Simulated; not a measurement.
Reaction (ligand exchange at a B–C bond): `CB(F)C[SiH3]` + CH₃OH → `COB(C)F` + `C[SiH3]`

Calculated with an electronic-structure code (gas phase, PBE0-D4/def2-TZVP geometries, no zero-point term in ΔE). CCSD(T)/CBS is the MP2 limit (def2-TZVPP, def2-QZVPP) plus CCSD(T) − MP2 in def2-TZVPP, frozen cores. This one scheme is used for every species. Functionals use def2-TZVPP. One conformer a species, not always the lowest.

```json
{"level": "PBE-D4", "ΔE (kcal/mol)": "-28.6"}
{"level": "BLYP-D4", "ΔE (kcal/mol)": "-30.3"}
{"level": "PBE0-D4", "ΔE (kcal/mol)": "-28.9"}
{"level": "BHLYP-D4", "ΔE (kcal/mol)": "-31.2"}
{"level": "ωB97X-V", "ΔE (kcal/mol)": "-29.9"}
{"level": "PBE-QIDH", "ΔE (kcal/mol)": "-29.8"}
{"level": "HF/def2-SVP", "ΔE (kcal/mol)": "-34.1"}
{"level": "SCS-MP2/def2-QZVPP", "ΔE (kcal/mol)": "-30.2"}
```

Q: What does CCSD(T)/CBS give? (Best estimate.)

A: The calculation gave: -29.6 kcal/mol. The listed levels differ from it by 1.0, -0.7, 0.7, -1.6, -0.3, -0.2, -4.5, -0.6 kcal/mol.

Largest T1 diagnostic among the species: 0.012.

At CCSD(T), def2-SVP lies −3.8 kcal/mol from the extrapolated value and def2-TZVPP −0.5 kcal/mol. Leaving LDA and LC-ωPBE aside and taking each functional with its dispersion term where it has one, the values, not all of them listed here, spread over 3.4 kcal/mol, from CAM-B3LYP-D4 to revPBE-D4. LDA lies −1.7 kcal/mol from PBE without D4.

CCSD(T)/CBS has its own doubt, a few kJ/mol and more with outer-core shells, so smaller differences from it don't rank the levels.

Wall times of runs on species here (6 to 13 atoms): revPBE-D4/def2-TZVPP single point (4 runs), 0.65 to 1.9 s each on 2 to 4 threads; CCSD(T)/def2-SVP single point (4 runs), 0.35 to 5.5 s each on 2 to 4 threads; wB97X-V/def2-TZVPP single point (4 runs), 2.1 to 6.5 s each on 2 to 4 threads; CCSD(T)/def2-QZVPP single point, 87 s on 2 threads. They ran on various Arm Neoverse and Intel Xeon processors (where recorded). Some hosts were shared, so the times are rough. The program was a development build.
